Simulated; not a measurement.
Values are calculated unless marked as measured or tabulated.
All-electron atom: Ho4+ in [Xe] 4f9 (the NIST ground configuration). Code: a radial shooting solver on a logarithmic mesh with Libxc functionals. Model: scalar-relativistic Kohn-Sham, PBE, spin-unpolarised, spherical densities, point nucleus.

Unscreened Slater integrals over Kohn-Sham orbitals (hartree).

\begin{tabular}{lr}
integral & value \\ \hline
F0(4f,4f) & 1.2436 \\
F2(4f,4f) & 0.59294 \\
F4(4f,4f) & 0.37234 \\
F6(4f,4f) & 0.26795 \\
F0(4f,5p) & 0.77226 \\
F2(4f,5p) & 0.26266 \\
G2(4f,5p) & 0.12861 \\
G4(4f,5p) & 0.10137 \\
F0(4f,5s) & 0.85983 \\
G3(4f,5s) & 0.15241 \\
F0(4f,4d) & 1.3630 \\
F2(4f,4d) & 0.65621 \\
F4(4f,4d) & 0.41947 \\
G1(4f,4d) & 0.76922 \\
G3(4f,4d) & 0.48513 \\
G5(4f,4d) & 0.34357 \\
F0(5p,5p) & 0.64138 \\
F2(5p,5p) & 0.34789 \\
F0(5p,5s) & 0.68206 \\
G1(5p,5s) & 0.45884 \\
F0(5p,4d) & 0.80049 \\
F2(5p,4d) & 0.22605 \\
G1(5p,4d) & 0.062335 \\
G3(5p,4d) & 0.061109 \\
F0(5s,5s) & 0.73441 \\
F0(5s,4d) & 0.89855 \\
G2(5s,4d) & 0.094053 \\
F0(4d,4d) & 1.5216 \\
F2(4d,4d) & 0.77363 \\
F4(4d,4d) & 0.51791 \\
\end{tabular}

Derived for the open shells (J is the average intra-shell exchange parameter used in DFT+U). 4f: F4/F2 = 0.628, F6/F2 = 0.452, J = (286 F2 + 195 F4 + 250 F6)/6435 = 0.04805 hartree.

Run time: the calculation behind this took 0.15 s (wall time) on one thread (processor not recorded).
